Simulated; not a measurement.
Input (CCSD(T)/def2-TZVPP):

Input:
```yaml
crystal:
  periodic: [false, false, false]
  atoms:
    - {symbol: Zn, position_ang: [-0.35261563, -0.22042882, -0.28313080]}
    - {symbol: C, position_ang: [1.09707615, 0.68580963, 0.88089131]}
    - {symbol: H, position_ang: [1.62254981, -0.09468543, 1.42965800]}
    - {symbol: H, position_ang: [0.59808928, 1.37333936, 1.56262069]}
    - {symbol: H, position_ang: [1.77537304, 1.21935279, 0.21629743]}
basis:
  gaussian:
    orbitals: def2-TZVPP
magnetization: {spin_polarized: true, initial_magnetization: 1}
correlation: {method: ccsd_t, electrons: outside_noble_gas}
```

Output:

```
Functional definition: HF
integrals: 0.44 GiB planned
864 factors; integrals over basis functions are off by at most 8.4e-4 eV
mean field: 0.45 GiB planned
mean field evaluation 1: about -49451.4500 eV, gradient 2.0e1 eV
mean field evaluation 2: about -49451.4538 eV, gradient 2.0e1 eV
mean field evaluation 4: about -49453.7128 eV, gradient 2.9e0 eV
mean field evaluation 8: about -49453.8215 eV, gradient 2.2e-1 eV
mean field evaluation 16: about -49453.1326 eV, gradient 1.1e1 eV
mean field evaluation 32: about -49451.1550 eV, gradient 2.8e-1 eV
mean field evaluation 64: about -49451.0218 eV, gradient 9.8e-1 eV
mean field evaluation 96: about -49450.2506 eV, gradient 6.0e0 eV
mean field -49453.82404729 eV, -1817.3945127319 hartree, gradient 2.5e-6 eV, S^2 0.774384; 2 other end points of the search recorded, 0 dependent functions left out
determinant -49453.82404729 eV, -1817.3945127319 hartree, with singles and doubles -49471.53469173 eV, -1818.0453669105 hartree
determinant -49451.15679640 eV, -1817.2964930697 hartree, with singles and doubles -49468.51727373 eV, -1817.9344788441 hartree
10 core orbitals not correlated
reference -49453.82404729 eV, -1817.3945127319 hartree; 10, 9 occupied and 117, 118 virtual orbitals, 864 factors
second order -18.25490628 eV of doubles, -0.00000000 eV of singles
coupled cluster: 1.11 GiB planned
cycle   1  -17.46435565 eV  change    -1.6e0 eV  update   2.3e-2
cycle   2  -17.49583219 eV  change   -3.1e-2 eV  update   6.2e-3
cycle   3  -17.49374362 eV  change    2.1e-3 eV  update   3.1e-3
cycle   4  -17.49429568 eV  change   -5.5e-4 eV  update   1.4e-3
cycle   5  -17.49551639 eV  change   -1.2e-3 eV  update   7.3e-4
cycle   6  -17.49582780 eV  change   -3.1e-4 eV  update   3.5e-4
cycle   7  -17.49583032 eV  change   -2.5e-6 eV  update   1.5e-4
cycle   8  -17.49583732 eV  change   -7.0e-6 eV  update   5.5e-5
cycle   9  -17.49586228 eV  change   -2.5e-5 eV  update   1.9e-5
cycle  10  -17.49584230 eV  change    2.0e-5 eV  update   6.7e-6
perturbative correction -0.57100439 eV, -0.0209840241 hartree
Total energy: -49471.89089397 eV, -1818.0584571015 hartree
```

The spin state was set by rule; other spins were not relaxed.
